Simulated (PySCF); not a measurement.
SMILES [SiH](N(C)C)([GeH3])[GeH3] (GFN2-xTB optimised geometry):

```
19

Si    -1.053    -0.115     1.642
Ge    -1.280    -2.369     1.072
Ge     0.043     1.133     0.000
N     -0.115    -0.031     3.078
C      0.477     1.209     3.509
C     -0.344    -0.940     4.171
H     -2.422     0.443     1.776
H     -2.434    -3.072     1.733
H     -1.544    -2.600    -0.386
H     -0.127    -3.287     1.359
H     -0.287     2.600     0.000
H      1.544     1.133     0.000
H     -0.297     0.719    -1.401
H     -0.179     1.754     4.198
H      1.422     1.012     4.022
H      0.675     1.844     2.645
H     -0.747    -1.879     3.791
H     -1.052    -0.528     4.900
H      0.597    -1.146     4.687
```

Level of theory: CAM-B3LYP/def2-SVP (PySCF).

What are the frontier orbital energies and the dipole moment?

HOMO-2 -10.10 eV, HOMO-1 -9.30 eV, HOMO -7.79 eV, LUMO 0.91 eV, LUMO+1 1.35 eV; dipole moment 1.79 D.

On the same geometry PBE/def2-SVP (PySCF) gives HOMO-2 -7.51 eV, HOMO-1 -6.97 eV, HOMO -5.13 eV, LUMO -1.02 eV, LUMO+1 -0.49 eV; dipole moment 1.73 D.

Meta-Löwdin charges at CAM-B3LYP/def2-SVP: Si1 0.49, Ge2 0.11, Ge3 0.11, N4 -0.43, C5 -0.17, C6 -0.17, H7 -0.13, H8 -0.06, H9 -0.05, H10 -0.05, H11 -0.06, H12 -0.05, H13 -0.05, H14 0.08, H15 0.09, H16 0.10, H17 0.10, H18 0.08, H19 0.09.
